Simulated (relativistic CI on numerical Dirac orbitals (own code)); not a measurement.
**Sensitivity of the levels of Bk XVIII to α and to the nuclear radius**

Method of calculation: Dirac-Coulomb-Breit CI, separate exchange-only KLI orbitals for each configuration, derivatives by finite differences, unscaled Slater integrals, QED left out (own radial code, finite nucleus).

CI space (outside the closed core [Xe] 4f14): 5d10 6s2, 5d10 6s 6p, 5d10 6s 5f, 5d10 6s 6d, 5d9 6s2 5f, 5d10 5f2, 5d9 5f3. Double excitations out of closed p, d and f shells are left out; levels of such configurations are missing from the list, as are those of other unlisted configurations, and high levels can miss mixing partners.

With x = (α/α₀)² − 1 an excitation energy changes as ω = ω₀ + qx; K = 2q/ω₀ is the relative enhancement. Terms are leading LS components, so labels can repeat. The field-shift factor is F = δν/δ⟨r²⟩ for the transition from the lowest level.

Lowest level 5d10 6s2 1S_0.

```
           Level  ω₀ (cm⁻¹)  q (cm⁻¹)  F (GHz/fm²)
5d10 6s 5f 3F°_2     197791    468600        -1730
5d10 6s 5f 3F°_3     201631    471000        -1730
5d10 6s 6p 3P°_0     202048     58480        -1460
5d10 6s 5f 3F°_4     215907    483000        -1720
5d10 6s 6p 3P°_1     220746     66270        -1470
5d10 6s 5f 1F°_3     226538    488200        -1740
   5d10 5f2 3H_4     407365    934000        -3440
5d10 6s 6p 3P°_2     412302    371300        -1690
   5d10 5f2 3F_2     417966    935400        -3440
   5d10 5f2 3H_5     423641    948100        -3430
   5d10 5f2 1G_4     430407    947600        -3430
   5d10 5f2 3F_3     430654    947900        -3430
   5d10 5f2 3H_6     436983    956500        -3430
```

At this charge transitions that keep the count of f electrons are usually good to a few per cent. Terms inside the open d or f shell come out 10 to 20 % too wide with unscaled integrals. Levels that differ in their count of f electrons can be misplaced by several ten thousand cm⁻¹, since the correlation energy of f electrons is missing or only estimated; rates across such gaps can be off by orders of magnitude.

Which transition from the lowest level has the largest |K|?

5d10 6s 5f 3F°_2 at 197791 cm⁻¹, K = 4.74.
